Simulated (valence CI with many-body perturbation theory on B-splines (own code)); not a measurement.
Results of a calculation; reference values are marked as such.
# No LXXII in three bases

Method: relativistic CI+MBPT: three valence electrons over a frozen Dirac-Fock core [Ar] 3d10, a basis of 9 s, 9 p, 8 d, 6 f, 3 g, 1 h functions for each j, with the one-electron correlation potential Σ1, the two-electron term Σ2, the three-electron term Σ3, Breit, model QED; selected CI, second order for the rest, scaled by the run's own slope (own B-spline code, finite nucleus).

No measured spectrum was set against this ion. As an estimate, large intervals hold to a few tenths of a per cent, small ones and those within an open d or f shell to about a per cent.

The reference run has the lowest level (4s^2 4p1/2) J=1/2 and an ionisation energy of 5853.89 eV. Its largest variational space holds 9250 state functions.

Levels are named by their leading jj configuration (3d3/2^4 stands for four electrons in 3d with j = 3/2), which in mixed levels can hold well under half, so a name can repeat and another be missing. Letters in brackets count levels of one name in rising energy.

Changed runs:
A. basis 6 s, 6 p, 5 d, 3 f, 1 g
B. basis 5 s, 5 p, 4 d, 2 f

Excitation energies of the reference run in cm⁻¹, and shifts in cm⁻¹:

```tsv
Level	Reference	A	B
(4s 4p1/2^2) J=1/2	1449240	+4.0	+77
(4s^2 4p3/2) J=3/2	4515600	-76	-219
(4s 4p1/2 4p3/2) J=3/2 [a]	5778400	-235	-824
(4s 4p1/2 4p3/2) J=5/2	5892400	-75	-233
(4s 4p1/2 4p3/2) J=3/2 [b]	6036270	-11	+66
(4s 4p1/2 4p3/2) J=1/2	6059120	-12	+90
(4s^2 4d3/2) J=3/2	6676050	+76	+759
(4p1/2^2 4p3/2) J=3/2	7476530	-83	-192
(4s^2 4d5/2) J=5/2	7530280	+10	+500
(4s 4p1/2 4d3/2) J=3/2 [a]	7828300	-223	-531
(4s 4p1/2 4d3/2) J=5/2	7938270	-71	+78
(4s 4p1/2 4d3/2) J=1/2	8103950	+38	+736
Ionisation energy (eV)	5853.89	-0.038	-0.12
```

Cost: 3 timed runs behind this took 22 to 35 s of wall time each, on one thread of Arm Neoverse V1. The hosts were shared, so the times are rough.
